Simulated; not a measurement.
Reactions of `C[O][Al]([OH])[F]`.

Program: an electronic-structure code. Geometries: PBE0-D4/def2-TZVP. ΔE: electronic, gas phase. CCSD(T)/CBS is the MP2 limit (def2-TZVPP, def2-QZVPP) plus CCSD(T) − MP2 in def2-TZVPP, frozen cores. This one scheme is used for every species. Triplets are unrestricted, without spin–orbit coupling. def2 core potentials past Kr. For Br, Te outer-core shells are correlated without core-valence functions, which leaves a few kJ/mol of doubt a bond. Scalar relativity is left out up to krypton. One conformer a species, not always the lowest.

**Question.** Order these by ΔE at CCSD(T)/CBS, lowest first. (Estimate.)
A. `C[O][Al]([OH])[F]` + CH₃NH₂ → `C[NH][Al]([OH])[F]` + CH₃OH
B. `C[O][Al]([OH])[F]` + `CB[TeH]` → `CB[Te]C` + `[OH][Al]([OH])[F]`
C. `C[O][Al]([OH])[F]` + HBr → `C[O][Al]([OH])[Br]` + H–F
D. `C[O][Al]([OH])[F]` + CH₄ → `C[O][Al]([CH3])[OH]` + H–F
E. `C[O][Al]([OH])[F]` + H–F → `C[O][Al]([F])[F]` + H₂O
F. `C[O][Al]([OH])[F]` + CH₄ → `[CH3][Al]([OH])[F]` + CH₃OH
G. `C[O][Al]([OH])[F]` → `[CH2]` (triplet) + `[OH][Al]([OH])[F]`
H. `C[O][Al]([OH])[F]` + CH₃OH → `C[O][Al]([F])[O]C` + H₂O

**Answer.** B (-0.76 eV), E (-0.47 eV), H (+0.08 eV), C (+0.17 eV), A (+0.41 eV), F (+1.30 eV), D (+1.88 eV), G (+3.87 eV).

Largest T1 diagnostic: 0.013, for `CB[TeH]`.

Wall-clock times of runs on species here (2 to 12 atoms): PBE0-D4/def2-TZVPP single point (17 runs), 0.15 to 4.1 s each; PBE0-D4/def2-TZVP vibrational analysis (15 runs), 0.8 s to 4 min each. They ran on 2 to 4 threads of various AMD EPYC, Arm Neoverse and Intel Xeon processors (where recorded). Some hosts were shared, so the times are rough. The program was a development build.
